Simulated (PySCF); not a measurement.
Isomers of C3H7ClSi2, mass 133.977 u with the commonest isotopes. Method used: PBE0-D3(BJ)/def2-SVP geometry optimisation, gas phase in PySCF 2.14.0. One conformer each, none proved a minimum here; rigid rotors.

Question: Order these by dipole moment, largest first.
A. `CC#C[Si@@H]([SiH3])Cl`
B. `C([SiH3])=C=C([SiH3])Cl`
C. `ClC1=CC[SiH2][SiH2]1`

Answer: A (2.80 D), C (1.88 D), B (1.49 D).

Question: Order these by rotational constant C, largest first.
A. `ClC1=CC[SiH2][SiH2]1`
B. `[SiH3]C(Cl)=C=C[SiH3]`
C. `CC#C[Si@@H]([SiH3])Cl`

Answer: A (923.0 MHz), C (727.1 MHz), B (703.9 MHz).

Question: Order these by rotational constant A, largest first.
A. `ClC1=CC[SiH2][SiH2]1`
B. `[SiH3]C=C=C([SiH3])Cl`
C. `CC#C[Si@@H]([SiH3])Cl`

Answer: A (3617 MHz), B (2629 MHz), C (2074 MHz).

| SMILES | point group | Ia (u·Å²) | Ib (u·Å²) | Ic (u·Å²) | κ | μa (D) | μb (D) | μc (D) |
| --- | --- | --- | --- | --- | --- | --- | --- | --- |
| CC#C[Si@@H]([SiH3])Cl | C1 | 243.66 | 506.24 | 695.04 | -0.60 | 2.52 | 1.22 | 0.10 |
| ClC1=CC[SiH2][SiH2]1 | Cs | 139.73 | 422.78 | 547.52 | -0.80 | 1.63 | 0.94 | 0.00 |
| [SiH3]C=C=C([SiH3])Cl | C1 | 192.21 | 583.51 | 718.01 | -0.83 | 1.06 | 0.91 | 0.50 |

Time and hardware: 3 timed runs behind this (PBE0-D3(BJ)/def2-SVP geometry optimisation; inputs of 13 atoms) took 24 to 45 s of wall time each, on one thread of various Arm Neoverse and Intel Xeon processors. The hosts were shared with other jobs.
